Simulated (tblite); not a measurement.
A tight-binding relaxation on `CCOC(=O)[SiH2]N([SiH3])[SiH3]`.

Computed with GFN2-xTB geometry optimisation, gas phase (tblite 0.8.0). Start geometry: from a force field or distance geometry. The input is one job of a driver script: a line of settings, then coordinates in Å.

Command:
```bash
OMP_NUM_THREADS=1 python probes_run.py task.json out
```

Input:
```
{"job": {"kind": "relax", "xc": "GFN2-xTB", "basis": "xTB"}, "charge": 0, "multiplicity": 1}
C      4.338600     0.163500     0.246100
C      3.112900     0.794400    -0.462700
O      2.025900     0.005800    -0.020600
C      0.705800     0.213100    -0.411200
O      0.417000     1.156000    -1.197200
Si    -0.697300    -0.823000     0.168600
N     -2.166800     0.084100     0.545800
Si    -2.841600     1.001700    -0.795500
Si    -3.386600    -1.151200     1.036400
H      5.246400     0.249900    -0.339000
H      4.467800     0.662900     1.232300
H      4.068500    -0.901600     0.483400
H      3.255300     0.758200    -1.528700
H      3.092900     1.837000    -0.126700
H     -0.370600    -1.617000     1.360500
H     -0.983700    -1.784900    -0.903700
H     -2.732300     0.246000    -2.047900
H     -2.244600     2.339400    -0.935600
H     -4.296300     1.243400    -0.536700
H     -3.947700    -1.672900    -0.217700
H     -4.441600    -0.585200     1.900700
H     -2.632400    -2.200100     1.746900
```

Output:
```
step      E/eV     max force
  0    -798.14476    4.802
  1    -798.39296    4.368
  2    -798.52221    1.318
  3    -798.56800    0.845
  4    -798.67400    0.542
  5    -798.72763    0.641
  6    -798.79872    0.570
  7    -798.84243    0.512
  8    -798.88886    0.434
  9    -798.93382    0.504
... (160 lines left out)
170    -799.31401    0.012
171    -799.31404    0.012
172    -799.31407    0.017
173    -799.31411    0.021
174    -799.31415    0.018
175    -799.31419    0.013
176    -799.31421    0.013
177    -799.31423    0.011
178    -799.31424    0.010
179    -799.31425    0.006
```

«max force» is the largest atomic force in eV/Å.

Q: From which step on does the largest force stay under 0.1 eV/Å, and how much energy is left to gain from there?

A: From step 69 (0.088 eV/Å), 34.3 meV above the end.

In short: energy lowered by 27.0 kcal/mol over 179 steps; largest atomic force 0.006 eV/Å at the end.

Q: Where do the atoms end?

A: 0.584 Å rms from the input after alignment:
```
atom  x, y, z in Å
C1     4.1998    0.2939    0.0601
C2     2.8993    0.6626   -0.6283
O3     1.8593   -0.1940   -0.1313
C4     0.6013    0.1972   -0.2812
O5     0.2884    1.2345   -0.8244
Si6   -0.6169   -1.0567    0.4650
N7    -2.1724   -0.3826    0.1868
Si8   -2.4126    1.0963   -0.7646
Si9   -3.5720   -1.2019    0.8374
H10    5.0005    0.9315   -0.3038
H11    4.1042    0.4220    1.1351
H12    4.4494   -0.7436   -0.1446
H13    2.9714    0.5237   -1.7128
H14    2.6170    1.7026   -0.4323
H15   -0.2884   -1.1804    1.8893
H16   -0.4006   -2.3372   -0.2191
H17   -1.9092    0.9009   -2.1176
H18   -1.9561    2.2529   -0.0064
H19   -3.8801    1.1857   -0.8579
H20   -4.4097   -1.6798   -0.2632
H21   -4.3120   -0.2757    1.6938
H22   -3.0712   -2.3326    1.6178
```

On an Arm Neoverse N1 with one thread, shared host with 64 logical CPUs at a one-minute load of 54, this took 3.3 s.
Labels such as C1 count atoms from 1, the log's own numbers from 0.
